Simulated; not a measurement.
The numbers below are computed, except where a source is named.
Kinetic energies: the exact non-interacting value of the Kohn-Sham orbitals and orbital-free approximations, as 100 (|E| - |E exact|)/|E exact|, negative where the magnitude is too small. Species: P3+ [Ne] 3s2; B4+ 1s1; C4+ [He]; Md8+ [Rn] 5f7; Tl2+ [Xe] 4f14 5d10 6s1. Code: a radial shooting solver on a logarithmic mesh with Libxc functionals. Model: non-relativistic Kohn-Sham, r2SCAN, spin-polarised, spherical densities, point nucleus; meta-GGA in the generalised Kohn-Sham scheme. Every spin shell is full or empty, so the densities are truly spherical. Functionals are evaluated on that one density, not self-consistently.

[
 {"functional": "exact (hartree)", "P3+": "338.612", "B4+": "12.5002", "C4+": "32.3682", "Md8+": "32012.3", "Tl2+": "18960.9"},
 {"functional": "Thomas-Fermi", "P3+": "-7.40", "B4+": "-8.29", "C4+": "-8.89", "Md8+": "-4.27", "Tl2+": "-4.59"},
 {"functional": "TF + vW/5", "P3+": "+5.12", "B4+": "+11.71", "C4+": "+11.11", "Md8+": "+2.29", "Tl2+": "+2.46"},
 {"functional": "LC94", "P3+": "+0.22", "B4+": "+2.31", "C4+": "+1.76", "Md8+": "+0.05", "Tl2+": "+0.03"},
 {"functional": "revAPBEK", "P3+": "+0.73", "B4+": "+3.05", "C4+": "+2.51", "Md8+": "+0.18", "Tl2+": "+0.19"},
 {"functional": "Thakkar", "P3+": "+0.04", "B4+": "+2.51", "C4+": "+1.98", "Md8+": "-0.82", "Tl2+": "-0.77"},
 {"functional": "Pearson", "P3+": "-1.61", "B4+": "-2.26", "C4+": "-2.78", "Md8+": "-0.76", "Tl2+": "-0.83"},
 {"functional": "LKT", "P3+": "+31.88", "B4+": "+62.70", "C4+": "+61.86", "Md8+": "+14.62", "Tl2+": "+15.86"},
 {"functional": "Ernzerhof", "P3+": "+0.23", "B4+": "+6.77", "C4+": "+6.00", "Md8+": "-0.44", "Tl2+": "-0.46"}
]

Time and hardware: 5 timed runs behind this took 0.04 to 0.27 s of wall time each (median 0.1 s), on one thread (processor not recorded).
